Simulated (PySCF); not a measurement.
Removing the step error of a finite difference

System: CH₆GeO₂ (SMILES [CH3][GeH]([OH])[OH]), singlet, at a GFN2-xTB geometry. Level: PySCF with HF/6-31G, polarisability. Sums are taken with unrounded values, so a last digit can differ.

Second differences of the energy in a field along z gave a polarisability along z of 33.031 bohr³ at step 0.005 and 33.059 bohr³ at step 0.02 (atomic units).

### Question
Extrapolate to zero step.

### Answer
The leading error of a symmetric difference goes as h², so A(h) = A0 + c h². Then c = (33.059 - (33.031))/(0.02² - 0.005²) = 76.1 (atomic units) and A0 = 33.031 - c × 0.005² = 33.029 bohr³. The analytic value from the same program and level is 33.029 bohr³: the smaller step missed it by 0.002, the extrapolation by 0.000.
